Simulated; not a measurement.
A set of 12 reactions (stannylene extrusion), with CCSD(T)/CBS values in kJ/mol:

```tsv
reaction	ΔE
`[OH][Sn]([OH])([F])[F]` → `[F][Sn][F]` + `OO`	333.6
`[CH3][Sn]([CH3])([Cl])[Cl]` → Cl₂ + `[CH3][Sn][CH3]`	464.3
`C[S][SnH2][Cl]` → `C[S][Sn][Cl]` + H₂	-17.7
`[CH3][Sn]([CH3])([CH3])[Cl]` → `CCl` + `[CH3][Sn][CH3]`	248.0
`[CH3][Sn]([CH3])([Cl])[Cl]` → `CCl` + `[CH3][Sn][Cl]`	193.4
`[NH2][SnH2][NH2]` → H₂ + `[NH2][Sn][NH2]`	-19.8
`C#[C][SnH]([CH3])[CH3]` → `C#C` + `[CH3][Sn][CH3]`	102.1
`[CH3][Sn]([CH3])([CH3])[Cl]` → `CC` + `[CH3][Sn][Cl]`	58.4
`C[O][Sn]([CH3])([SH])[Cl]` → `C[O][Sn][Cl]` + CH₃SH	79.8
`[F][Sn]([F])([F])[Br]` → `FBr` + `[F][Sn][F]`	325.7
`[OH][Sn]([OH])([F])[F]` → F₂ + `[OH][Sn][OH]`	609.6
`[CH3][SnH2][CH3]` → `[CH3][Sn][CH3]` + H₂	91.3
```

Gas-phase electronic energies from the program, PBE0-D4/def2-TZVP geometries. CCSD(T)/CBS adds triple-zeta CCSD(T) − MP2 to the extrapolated MP2 energy (def2 sets, frozen cores). This one scheme is used for every species. DFT in def2-TZVPP. B3LYP here is the variant with VWN-RPA as its local correlation; programs differ in this. def2 core potentials past Kr. For Br, Sn outer-core shells are correlated without core-valence functions, which leaves a few kJ/mol of doubt a bond. Scalar relativity is left out up to krypton. One conformer a species, not always the lowest.

(1) Give the mean, mean absolute and largest difference (level minus CCSD(T)/CBS, kJ/mol) for: PBE0-D4, B3LYP-D4, ωB97X-V, PBE, r2SCAN, PBE0, B3LYP, HF/def2-TZVPP, MP2/def2-TZVPP, CCSD/def2-TZVPP, HF/def2-QZVPP, MP2/def2-QZVPP, HF/CBS(def2), MP2/CBS(def2). (An estimate is asked.)

The largest T1 diagnostic in the set is 0.018, for `[OH][Sn][OH]` (customary mark 0.02).

CCSD(T)/CBS is a level of theory with its own doubt, and the functionals carry their triple-zeta basis error, so these figures describe this set and don't rank the functionals.

## Answers

(1) The program gave:
| level | mean | mean absolute | largest |
| --- | --- | --- | --- |
| PBE0-D4 | -9.6 | 11.1 | -27.1 |
| B3LYP-D4 | -32.8 | 32.8 | -47.9 |
| ωB97X-V | -0.2 | 8.0 | 16.7 |
| PBE | -37.5 | 37.5 | -66.9 |
| r2SCAN | -9.6 | 9.6 | -20.7 |
| PBE0 | -15.7 | 16.6 | -32.9 |
| B3LYP | -43.3 | 43.3 | -58.7 |
| HF/def2-TZVPP | -2.8 | 19.0 | -40.5 |
| MP2/def2-TZVPP | 3.0 | 4.9 | 11.7 |
| CCSD/def2-TZVPP | -3.7 | 7.9 | -11.5 |
| HF/def2-QZVPP | -2.1 | 20.0 | 46.2 |
| MP2/def2-QZVPP | 4.7 | 8.6 | 20.9 |
| HF/CBS(def2) | -2.0 | 20.2 | 47.5 |
| MP2/CBS(def2) | 5.6 | 10.7 | 25.1 |

Wall times of runs on species here (2 to 14 atoms): PBE0-D4/def2-TZVPP single point (25 runs), 0.05 to 14 s each on 2 to 4 threads, plus one NVIDIA H100 GPU for 4 of the runs; wB97X-V/def2-TZVPP single point (25 runs), 0.15 to 16 s each on 2 to 4 threads, plus one NVIDIA H100 GPU for 4 of the runs; PBE0-D4/def2-TZVP relaxation (25 runs), 0.15 s to 2.7 min each on 2 to 4 threads, plus one NVIDIA H100 GPU for 4 of the runs; PBE0-D4/def2-TZVP vibrational analysis (22 runs), 0.15 s to 5.9 min each on 2 to 4 threads, plus one NVIDIA H100 GPU for 2 of the runs. They ran on various AMD EPYC, Arm Neoverse and Intel Xeon processors (where recorded). Some hosts and some GPUs were shared, and the program was a development build.
